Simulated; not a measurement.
Ionisation ladder of lanthanum, from La XXV to La XXXIII. Each ion is in the ground configuration listed by NIST, and IE = E(next ion) - E(this ion). Calculated with a radial shooting solver on a logarithmic mesh with Libxc functionals: scalar-relativistic Kohn-Sham, PBE, spin-polarised, spherical densities, finite nucleus; open shells are filled with parallel spins first (spin-orbit coupling, left out, can overturn this in heavy ions); Fermi nuclear charge, rms radius 4.855 fm.

| species | configuration | E (hartree) | IE, Delta-SCF (eV) | <r> HOMO (bohr) | IE, NIST (eV) | kind | error (eV) |
|---|---|---|---|---|---|---|---|
| La XXV | [Ar] 3d10 4s2 4p3 | -8226.3912 | 819.13 | 0.609 | 806 | theory | +13.1 |
| La XXVI | [Ar] 3d10 4s2 4p2 | -8196.2888 | 855.36 | 0.603 | 865 | theory | -9.6 |
| La XXVII | [Ar] 3d10 4s2 4p1 | -8164.8548 | 891.31 | 0.598 | 906 | theory | -14.7 |
| La XXVIII | [Ar] 3d10 4s2 | -8132.0999 | 1003.0 | 0.579 | 995 | theory | +8.0 |
| La XXIX | [Ar] 3d10 4s1 | -8095.2410 | 1044.4 | 0.575 | 1039.1 | semi-emp. | +5.3 |
| La XXX | [Ar] 3d10 | -8056.8596 | 1807.0 | 0.252 | 1800 | theory | +7.0 |
| La XXXI | [Ar] 3d9 | -7990.4537 | 1893.8 | 0.249 | 1884 | theory | +9.8 |
| La XXXII | [Ar] 3d8 | -7920.8584 | 1981.7 | 0.246 | 1974 | theory | +7.7 |
| La XXXIII | [Ar] 3d7 | -7848.0305 | 2070.8 | 0.243 | 2069 | theory | +1.8 |

Reference values: NIST Atomic Spectra Database (exp. = measured, semi-emp. = semi-empirical, theory = theoretical value adopted there). The ionisation energy per charge of the ion left behind rises most, in proportion, at La XXX ([Ar] 3d10), from 36.014 to 60.233 eV. Open shells are spherical and high-spin; term and fine-structure splittings are not resolved. Spin-orbit splitting is averaged out at the scalar-relativistic level.

Time and hardware: 10 timed runs behind this took 0.14 to 3.8 s of wall time each (median 0.15 s), on one thread (processor not recorded).
